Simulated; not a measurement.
ClO, charge +1, triplet, geometry from GFN2-xTB (a state made from the parent by changing its charge; the spin is typed, not shown lowest).

The input:
Input:
```yaml
crystal:
  periodic: [false, false, false]
  atoms:
    - {symbol: Cl, position_ang: [-0.00000000, -0.00000000, -0.46314092]}
    - {symbol: O, position_ang: [0.00000000, 0.00000000, 0.98417445]}
basis:
  gaussian:
    orbitals: aug-cc-pVDZ
hamiltonian:
  xc: r2scan
total_charge: 1
magnetization: {spin_polarized: true, initial_magnetization: 2}
```

Problem. Predict the <S^2> from R2SCAN/aug-cc-pVDZ.

Solution. 2.010

Problem. Give the number of basis functions at the level R2SCAN/aug-cc-pVDZ.

Solution. 50

Problem. Predict the total energy from R2SCAN/aug-cc-pVDZ.

Solution. -534.8515 Eh
